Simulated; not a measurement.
Results at the PBE0-D4/def2-TZVP geometry: HOMO–LUMO gap (ωB97M-V/def2-TZVPP) 12.07 eV; LUMO energy (PBE0/def2-TZVPP) -0.32 eV; HOMO energy (B3LYP/def2-TZVPP) -7.71 eV.

Task: Which molecule gave them?
A. `O=C1CC1(F)F`
B. `C=C1OC1(F)F`
C. `N=C1[SiH2]C1Cl`
D. `N[SiH2]I`

Result: B. The others give `N[SiH2]I`: 11.24, -0.09, -7.17; `N=C1[SiH2]C1Cl`: 9.73, -1.67, -6.87; `O=C1CC1(F)F`: 10.20, -2.14, -7.46.

B3LYP here is the variant with VWN-RPA as its local correlation; programs differ in this.

Wall time of a run on species here: PBE0-D4/def2-TZVP vibrational analysis, 89 s. It ran on 2 threads of Arm Neoverse V1. Shared host; development build.
